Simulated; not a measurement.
Program: an electronic-structure code. Geometries: PBE0-D4/def2-TZVP. ΔE: electronic, gas phase. CCSD(T)/CBS is the MP2 limit (def2-TZVPP, def2-QZVPP) plus CCSD(T) − MP2 in def2-TZVPP, frozen cores. This one scheme is used for every species. DFT in def2-TZVPP. One conformer a species, not always the lowest.

Reaction (formal exchange of groups at a C–C bond): `NCC(F)(F)F` + `O=CO` → `O=C(O)C(F)(F)F` + CH₃NH₂

```csv
level,ΔE (eV)
PBE-QIDH,0.42
CCSD(T)/def2-SVP,0.40
```

Question: What does CCSD(T)/CBS give? (An estimate is asked.)

Answer: The calculation gave: +0.44 eV. The listed levels differ from it by -0.02, -0.04 eV.

Largest T1 diagnostic among the species: 0.016.

At CCSD(T), def2-SVP lies −0.03 eV from the extrapolated value and def2-TZVPP −0.02 eV. In def2-TZVPP, CCSD(T) changes the Hartree–Fock value by −0.04 eV (the triples alone add −0.01 eV) and MP2 changes it by −0.04 eV. From PBE to PBE0 (25 % exact exchange), in def2-TZVPP and without D4, ΔE moves by +0.03 eV.

CCSD(T)/CBS has its own doubt, a few kJ/mol and more with outer-core shells, so smaller differences from it don't rank the levels.

Wall-clock times of runs on species here (5 to 10 atoms): PBE0-D4/def2-TZVPP single point (4 runs), 1.1 to 2 s each on 2 to 4 threads; CCSD(T)/def2-QZVPP single point, 8 min on 2 threads. They ran on various AMD EPYC, Arm Neoverse and Intel Xeon processors (where recorded). Some hosts were shared, and the program was a development build.
